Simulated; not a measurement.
Program: an electronic-structure code. Geometries: PBE0-D4/def2-TZVP. ΔE: electronic, gas phase. CCSD(T)/CBS adds triple-zeta CCSD(T) − MP2 to the extrapolated MP2 energy (def2 sets, frozen cores). DFT in def2-TZVPP. B3LYP here is the variant with VWN-RPA as its local correlation; programs differ in this. Elements past krypton have def2 core potentials. For Sb outer-core shells are correlated without core-valence functions, which leaves a few kJ/mol of doubt a bond. Each species was taken in one conformer, which may not be the lowest.

`[SiH3][O][SbH2]` + `CC#CS` → `CC#CS[SiH3]` + `[OH][SbH2]`  (ligand exchange at the Si–O bond)

```tsv
level	ΔE (kJ/mol)
r2SCAN-D4	34.2
B3LYP-D4	41.2
ωB97M-V	39.9
B2PLYP	42.6
r2SCAN	34.6
PBE0	29.8
CCSD/def2-TZVPP	45.3
SCS-MP2/def2-QZVPP	43.5
```

Q: What does CCSD(T)/CBS give? (Estimate.)

A: the program gave: +39.0 kJ/mol. The listed levels differ from it by -4.8, 2.2, 0.9, 3.6, -4.4, -9.2, 6.3, 4.5 kJ/mol.

Largest T1 diagnostic among the species: 0.014.

In def2-TZVPP, CCSD(T) changes the Hartree–Fock value by −19.5 kJ/mol (the triples alone add −4.0 kJ/mol) and MP2 changes it by −22.7 kJ/mol. From PBE to PBE0 (25 % exact exchange), in def2-TZVPP and without D4, ΔE moves by +5.4 kJ/mol.

CCSD(T)/CBS has its own doubt, a few kJ/mol and more with outer-core shells, so smaller differences from it don't rank the levels.

Wall times of runs on species here (5 to 11 atoms): PBE0-D4/def2-TZVPP single point (4 runs), 1.1 to 3.2 s each on 2 to 4 threads; PBE0-D4/def2-TZVP vibrational analysis (3 runs), 27 to 94 s each on 2 threads. They ran on Arm Neoverse V1 or Arm Neoverse V2. The hosts were shared with other jobs. The program was a development build.
